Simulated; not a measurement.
Consider the isomerisation: `[CH3][Al]1[CH2]C[SiH2]1` → `C[Si]1([AlH2])CC1`.

Gas-phase electronic energies from the program, PBE0-D4/def2-TZVP geometries. CBS: MP2 limit from def2 TZ/QZ plus the TZ coupled-cluster correction, frozen cores. DFT in def2-TZVPP. B3LYP here is the variant with VWN-RPA as its local correlation; programs differ in this.

`[CH3][Al]1[CH2]C[SiH2]1`:

```xyz
14

C    -0.103   -0.604   -2.688
Al    0.077   -0.257   -0.775
C     0.084    1.349    0.386
C    -0.318    0.634    1.705
Si    0.264   -1.181    1.464
H    -0.566    0.230   -3.221
H     0.887   -0.766   -3.130
H    -0.688   -1.507   -2.884
H     1.125    1.695    0.457
H    -0.516    2.235    0.163
H    -1.410    0.610    1.799
H     0.065    1.124    2.605
H     1.664   -1.353    1.962
H    -0.566   -2.210    2.158
```

`C[Si]1([AlH2])CC1`:

```xyz
14

C     2.006    0.222   -0.050
Si    0.162   -0.104   -0.192
Al   -0.900   -1.370   -1.937
C    -0.768   -0.064    1.448
C    -0.927    1.197    0.630
H     2.568   -0.711    0.038
H     2.382    0.761   -0.921
H     2.208    0.826    0.838
H    -2.481   -1.520   -1.861
H    -0.109   -2.050   -3.138
H    -0.160    0.006    2.345
H    -1.647   -0.685    1.580
H    -0.423    2.087    0.996
H    -1.911    1.405    0.225
```

```tsv
level	ΔE (kJ/mol)	difference from CCSD(T)/CBS
PBE-D4	47.5	-4.7
B3LYP-D4	48.6	-3.6
ωB97M-V	54.2	2.0
B2PLYP	50.7	-1.5
PBE	48.3	-3.9
B3LYP	49.8	-2.4
HF/def2-TZVPP	50.7	-1.5
MP2/def2-TZVPP	50.0	-2.2
SCS-MP2/def2-TZVPP	49.4	-2.8
CCSD/def2-TZVPP	52.6	0.4
CCSD(T)/def2-TZVPP	51.2	-1.0
HF/def2-QZVPP	50.2	-2.0
MP2/def2-QZVPP	50.3	-1.9
HF/CBS(def2)	50.2	-2.0
MP2/CBS(def2)	50.9	-1.3
CCSD/CBS(def2)	53.6	1.4
CCSD(T)/CBS	52.2	0
```

Largest T1 diagnostic among the species: 0.012.

From PBE to PBE0 (25 % exact exchange), in def2-TZVPP and without D4, ΔE moves by +3.6 kJ/mol.

CCSD(T)/CBS has its own doubt, a few kJ/mol and more with outer-core shells, so smaller differences from it don't rank the levels.

Wall-clock times of runs on species here (14 atoms): PBE-D4/def2-TZVPP single point (2 runs), 3.5 to 3.8 s each; B97M-V/def2-TZVPP single point, 6 s; B3LYP-D4/def2-TZVPP single point (2 runs), 7.5 s each; MP2/def2-QZVPP single point (2 runs), 35 to 38 s each; PBE0-D4/def2-TZVP relaxation (2 runs), 31 to 48 s each; CCSD(T)/def2-TZVPP single point (2 runs), 13 to 16 min each. They ran on 4 threads of Arm Neoverse V1 (where recorded). Some hosts were shared with other jobs. The program was a development build.
